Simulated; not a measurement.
## Worked example: C3H4F2 + SnH3Cl → C2HClF2 + SnH3(CH3)

Species: C3H4F2 `C/C(F)=C/F`, singlet; SnH3Cl `[Cl][SnH3]`, singlet; C2HClF2 `F/C=C(\F)Cl`, singlet; SnH3(CH3), singlet. The partners trade CH3 for Cl: C–CH3 and Sn–Cl bonds give way to C–Cl and Sn–CH3.

Shapes, held fixed at every level: PBE0-D4/def2-TZVP. Programs: an electronic-structure code. Electronic energies: no zero-point or thermal term.

At CCSD(T)/def2-TZVPP; 1 Eh = 2625.50 kJ/mol:

```
  species  energy (Eh)
   C3H4F2  -315.952631
   SnH3Cl  -675.203811
  C2HClF2  -735.827028
SnH3(CH3)  -255.270769
```

Problem. Work out ΔE of the reaction at this level.

Solution. 
1. Products less reactants: (-735.827028) + (-255.270769) − [(-315.952631) + (-675.203811)] = 0.058645 Eh = +154.0 kJ/mol.

Other levels give +147.6 (PBE-D4/def2-TZVPP) to +189.9 kJ/mol (HF/def2-TZVPP). No measured value is set beside it here. For atoms past krypton def2 sets carry core potentials with scalar relativity. Correlated rows may include outer-core shells of Sn, which these sets cover unevenly.

Cost: 23 timed runs behind this (inputs of 5 to 9 atoms) took 0.85 s to 1.9 min of wall time each (median 1.9 s), on 2 threads (processor not recorded). The program was a development build.
